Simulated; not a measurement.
Starting geometry of a relaxation: [TiCl3(OH)]+, start shape: square planar, trans Cl/Cl, Cl/O.

```xyz
6

Ti    -0.3610    -0.0061    -0.0082
Cl    -0.3610    -2.1316    -0.0082
Cl    -2.4905    -0.0061    -0.0082
Cl    -0.3610     2.1212    -0.0082
O      1.3070    -0.0061    -0.0082
H      2.2666     0.0287     0.0408
```
Charge +1, spin multiplicity 2.

Level of theory: PBE0/def2-TZVP, unrestricted as run.

After 20 energy evaluations the energy has fallen by 50.8 kcal/mol and the intended bonds are there, in a shape that is four-coordinate with largest angles of 116° and 116°, with a short Cl···Cl contact of 2.70 Å. The end point (Cs): minimum.

Final geometry:
```xyz
6

Ti    -0.1976    -0.1724    -0.1295
Cl    -0.5189    -2.0736    -1.0125
Cl    -1.8475     0.5873     1.2173
Cl    -1.1411     1.5867    -1.1919
O      1.3864     0.0901     0.4439
H      2.3188    -0.0182     0.6724
```

At the end point <S²> = 0.76. The multiplicity was held at 2; other spin states were not compared, and one may lie lower. Bonds are judged by distance (1.2 times the sum of covalent radii, 1.32 for bridging hydrogen, 1.5 where pieces are held stiffly; atoms across a flat four-ring of two O, N, S or halogen bridges, and doubly bridged s-block atoms, are not joined).
